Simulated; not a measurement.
Values are calculated unless marked as measured or tabulated.
All-electron atom: Ac21+ in [Xe] 4f14. Code: a radial shooting solver on a logarithmic mesh with Libxc functionals. Model: Dirac Kohn-Sham, PBE, spin-unpolarised, spherical densities, point nucleus.

Spin-orbit splittings of the eigenvalues, e(l+1/2) - e(l-1/2), with zeta = 2 splitting/(2l+1) and mean radii in bohr:

shell  occ.  splitting (eV)  zeta (eV)  <r> j=l-1/2  <r> j=l+1/2
2p        6            3252       2168      0.04831      0.05814
3p        6           743.9      495.9       0.1454       0.1631
3d       10           153.6      61.43       0.1409       0.1461
4p        6           192.3      128.2       0.3351       0.3702
4d       10           35.92      14.37       0.3677       0.3782
4f       14           9.228      2.637       0.3683       0.3734
5p        6           51.83      34.55       0.6998       0.7581

Time and hardware: the run behind this needed 0.19 s of wall time on one thread (processor not recorded).
